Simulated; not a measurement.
Values are calculated unless marked as measured or tabulated.
Question: The radium ion Ra2+, [Rn]. Level of theory: non-relativistic Kohn-Sham, exchange-only PBE, spin-polarised, spherical densities, point nucleus (a radial shooting solver on a logarithmic mesh with Libxc functionals). Every spin shell is full or empty, so the densities are truly spherical. Functionals are evaluated on that one density, not self-consistently. Rank these orbital-free kinetic functionals by their error against the exact value of the orbitals, and give that value: Thomas-Fermi, TF + vW/5, APBEK, revAPBEK, Perdew 92, Thakkar, Pearson, PG1, DePristo-Kress, Ernzerhof.

Answer: Exact: 23092.3 hartree. From best to worst, with 100 (|E| - |E exact|)/|E exact| (equal figures are ties): APBEK +0.06, DePristo-Kress -0.18, revAPBEK +0.19, Ernzerhof -0.45, Perdew 92 -0.64, Thakkar -0.79, Pearson -0.79, TF + vW/5 +2.40, Thomas-Fermi -4.46, PG1 +11.97.

Cost: the calculation behind this took 0.45 s on one thread of Intel Xeon Platinum 8259CL. The host was shared, so the time is rough.
